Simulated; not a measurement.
Results of a calculation; reference values are marked as such.
Ra, configuration [Rn] 7s2. Code: a radial shooting solver on a logarithmic mesh with Libxc functionals. Model: scalar-relativistic Kohn-Sham, PBEsol, spin-unpolarised, spherical densities, point nucleus.

Unscreened Slater integrals over Kohn-Sham orbitals (eV). Empty in this configuration: 6d.

integral     value
F0(7s,7s)   5.2108
F0(7s,6p)   6.4374
G1(7s,6p)  0.61204
F0(7s,6s)   6.5791
G0(7s,6s)  0.24125
F0(7s,5d)   6.8010
G2(7s,5d)  0.21311
F0(7s,6d)   5.4449
G2(7s,6d)   2.4000
F0(6p,6p)   11.703
F2(6p,6p)   6.3674
F0(6p,6s)   12.867
G1(6p,6s)   7.9751
F0(6p,5d)   14.367
F2(6p,5d)   4.6797
G1(6p,5d)   1.4868
G3(6p,5d)   1.3736
F0(6p,6d)   7.3829
F2(6p,6d)   2.9069
G1(6p,6d)   2.7928
G3(6p,6d)   1.7252
F0(6s,6s)   14.630
F0(6s,5d)   17.260
G2(6s,5d)   3.1564
F0(6s,6d)   7.6101
G2(6s,6d)   1.1777
F0(5d,5d)   24.582
F2(5d,5d)   13.017
F4(5d,5d)   8.8211
F0(5d,6d)   7.8836
F2(5d,6d)   1.2476
F4(5d,6d)  0.47091
G0(5d,6d)  0.20280
G2(5d,6d)  0.25989
G4(5d,6d)  0.21886
F0(6d,6d)   5.8345
F2(6d,6d)   2.8884
F4(6d,6d)   1.8530

Time and hardware: the run behind this took 0.26 s of wall time on one thread (processor not recorded).
